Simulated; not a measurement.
Harmonic frequencies (cm⁻¹) at PBE0-D4/def2-TZVP from the program: 24, 54, 91, 104, 145, 211, 231, 347, 386, 427, 495, 508, 523, 617, 688, 786, 835, 872, 917, 932, 941, 1941, 2150, 2206, 2217, 2225, 3893.

Each molecule was computed in one conformer, which needn't be the lowest.

Task: Which molecule is it?
A. `O[SiH]([SiH3])[AlH][Cl]`
B. `CC(F)(F)[SeH]`
C. `CC1BB1`
D. `B[Te][SiH2]N`

Result: A.

Wall times of runs on species here: PBE0-D4/def2-TZVP vibrational analysis (4 runs), 83 s to 5.3 min each. They ran on 2 to 4 threads of various Arm Neoverse and Intel Xeon processors. Shared hosts; development build.
